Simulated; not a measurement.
Computed with an electronic-structure code on PBE0-D4/def2-TZVP structures; ΔE is electronic, products minus reactants. CCSD(T)/CBS adds triple-zeta CCSD(T) − MP2 to the extrapolated MP2 energy (def2 sets, frozen cores). Double bonds are as drawn, so ΔE can hold a change between cis and trans. DFT in def2-TZVPP. For Ge outer-core shells are correlated without core-valence functions, which leaves a few kJ/mol of doubt a bond. Scalar relativity is left out up to krypton. One conformer a species, not always the lowest.

Consider the redistribution: `O[SiH2]/C=[CH]\[GeH2][OH]` + `O[SiH2]N[SiH3]` → `[OH][GeH2][NH][SiH3]` + `O[SiH2]/C=C\[SiH2]O`.

`O[SiH2]/C=[CH]\[GeH2][OH]`:

Cartesian coordinates in Å:
```
O 1.745 -0.678 -0.158
Si 1.807 0.663 0.809
C 0.117 1.412 0.732
C -0.933 0.840 0.140
Ge -1.053 -0.870 -0.777
O -2.820 -0.876 -1.096
H 2.207 -1.466 0.129
H 2.179 0.271 2.198
H 2.828 1.627 0.318
H -0.026 2.389 1.197
H -1.892 1.360 0.142
H -0.325 -0.941 -2.130
H -0.726 -2.096 0.098
H -3.109 -1.637 -1.602
```

`O[SiH2]N[SiH3]`:

Cartesian coordinates in Å:
```
O -0.944 -1.408 1.512
Si 0.447 -0.603 1.160
N 0.254 0.697 0.051
Si -0.115 0.598 -1.635
H -1.663 -0.909 1.903
H 1.308 -1.656 0.581
H 1.038 0.001 2.385
H 0.334 1.623 0.446
H -1.486 1.087 -1.949
H -0.013 -0.834 -2.012
H 0.840 1.405 -2.441
```

`[OH][GeH2][NH][SiH3]`:

```xyz
11

O    -1.795   -0.183   -1.860
Ge   -0.259    0.537   -1.319
N    -0.148    0.539    0.508
Si    0.846   -0.435    1.520
H    -1.906   -1.087   -1.556
H    -0.344    1.966   -1.864
H     0.940   -0.281   -1.822
H    -0.800    1.163    0.962
H     1.729    0.382    2.398
H     0.051   -1.329    2.409
H     1.686   -1.271    0.624
```

`O[SiH2]/C=C\[SiH2]O`:

Z-matrix (Å, degrees):
```
Si
C 1 1.863
O 1 1.668 2 112.9
H 1 1.488 2 107.3 3 -120.2
H 1 1.480 2 112.7 3 118.4
C 2 1.339 1 128.0 3 -38.9
H 2 1.093 1 114.5 3 140.1
H 3 0.959 1 116.7 2 -73.4
Si 6 1.870 2 129.3 1 -2.3
H 6 1.094 2 116.9 1 178.4
O 9 1.636 6 114.0 2 -10.5
H 9 1.493 6 106.9 2 114.3
H 9 1.484 6 108.0 2 -129.1
H 11 0.968 9 116.4 6 53.7
```

Problem. Is it downhill or uphill in electronic energy at CCSD(T)/CBS, and by how much? (An estimate is asked.)

Solution. The program gave: Uphill: ΔE = +32.3 kJ/mol.

Problem. What do these levels give: PBE0-D4, ωB97M-V, B2PLYP, HF/def2-TZVPP, MP2/def2-TZVPP, MP2/def2-QZVPP? (An estimate is asked.)

Solution. Computed: PBE0-D4 27.4, ωB97M-V 31.8, B2PLYP 29.5, HF/def2-TZVPP 35.3, MP2/def2-TZVPP 30.8, MP2/def2-QZVPP 32.5 kJ/mol.

Largest T1 diagnostic among the species: 0.012.

In def2-TZVPP, CCSD(T) changes the Hartree–Fock value by −5.7 kJ/mol (the triples alone add −2.1 kJ/mol) and MP2 changes it by −4.5 kJ/mol. From PBE to PBE0 (25 % exact exchange), in def2-TZVPP and without D4, ΔE moves by +3.1 kJ/mol.

Wall-clock times of runs on species here (11 to 14 atoms): PBE0-D4/def2-TZVPP single point (4 runs), 2.2 to 51 s each on 2 to 4 threads, plus one NVIDIA H100 GPU for 2 of the runs; wB97M-V/def2-TZVPP single point (4 runs), 3.1 to 24 s each on 2 to 4 threads, plus one NVIDIA H100 GPU for 2 of the runs; MP2/def2-QZVPP single point (4 runs), 4.9 to 21 s each on 2 to 4 threads, plus one NVIDIA H100 GPU for 2 of the runs; PBE0-D4/def2-TZVP relaxation (4 runs), 25 to 77 s each on 2 to 4 threads, plus one NVIDIA H100 GPU for 2 of the runs; CCSD(T)/def2-TZVPP single point (4 runs), 6 s to 2.3 min each on 2 to 4 threads, plus one NVIDIA H100 GPU for 2 of the runs. They ran on AMD EPYC 7R13 or Arm Neoverse V2. The hosts and some GPUs were shared, so the times are rough. The program was a development build.
